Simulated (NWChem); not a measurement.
```tsv
	SMILES	formula	geometry optimised at
A	O=CC1=NC[SiH2]1	C3H5NOSi	PBE0/def2-SVP
B	C[Si]C	C2H6Si, singlet	B3LYP/6-31G* (spherical d)
C	O[SiH]1C[SiH2]C1	C2H8OSi2	PBE0/def2-SVP
D	[Ca]	Ca	none
```

Rank by static isotropic polarisability, lowest first, as NWChem gives it at B3LYP/def2-SVP. Flexible species stand in one conformer each, which need not be the lowest.

B (50.6 bohr³), A (62.5 bohr³), C (68.3 bohr³), D (95.2 bohr³)
